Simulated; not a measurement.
All-electron atom: Mg7+ in [He] 2s2 2p1.

All-electron calculation, scalar-relativistic Kohn-Sham, r2SCAN, spin-polarised, spherical densities, finite nucleus; open shells are filled with parallel spins first; meta-GGA in the generalised Kohn-Sham scheme; Fermi nuclear charge, rms radius 3.057 fm. Program: a radial shooting solver on a logarithmic mesh with Libxc functionals.

Energy parts (eV):
| part | energy |
|---|---|
| total | -4682.776 |
| kinetic | 4694.953 |
| electron-nucleus | -10043.522 |
| Hartree | 952.208 |
| exchange-correlation | -286.415 |

Orbitals (lengths in bohr, moments of r in powers of bohr):
orbital	occ.	eigenvalue (eV)	<1/r>	<r^4>
1s up	1	-1522.978	11.67	0.001333
1s down	1	-1519.956	11.69	0.001315
2s up	1	-274.1848	2.510	0.2743
2s down	1	-267.6117	2.471	0.2872
2p up	1	-245.9864	2.425	0.2155
2p down	0	-238.4004	2.394	0.2303
3s up	0	-94.9611	0.9645	9.906
3d up	0	-80.2388	0.9159	6.828

The highest occupied level is 2p up at -245.99 eV. For comparison, the ionisation energy in NIST's Atomic Spectra Database is 265.92 eV (semi-empirical). In exact Kohn-Sham theory the highest level is minus the ionisation energy, but local and semilocal functionals leave it too shallow, through self-interaction and a potential that decays too fast; potentials with the right tail come closer. The electron density at the nucleus is 1193 e/bohr^3 (large components only).

The run behind this took 0.13 s on one thread of Arm Neoverse N1. The host was shared, so the time is rough.
